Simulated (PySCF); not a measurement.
In(Cl)2(Me)(OH2) (CH₅Cl₂InO), SMILES O.[CH3][In]([Cl])[Cl] (of its parts, which are bonded in the computed structure), neutral, multiplicity 1.

Geometry: B3LYP-D3(BJ)/def2-SVP. The structure was generated by enumeration; whether it is a known compound was not checked. The def2 effective core potentials stand for the cores of In; spin–orbit coupling is left out.

Method: ωB97X/def2-TZVP run with PySCF.

Symmetry labels are those of the subgroup Cs that the program uses (full group Cs).

Computed valence orbital energies around the gap with their symmetry:
```tsv
orbital	symmetry	energy (eV)
HOMO−7	A'	-14.42
HOMO−6	A'	-13.21
HOMO−5	A"	-11.89
HOMO−4	A'	-11.70
HOMO−3	A'	-11.30
HOMO−2	A"	-11.15
HOMO−1	A"	-10.91
HOMO	A'	-10.63
LUMO	A'	0.66
LUMO+1	A'	1.38
LUMO+2	A"	2.33
LUMO+3	A'	2.41
```
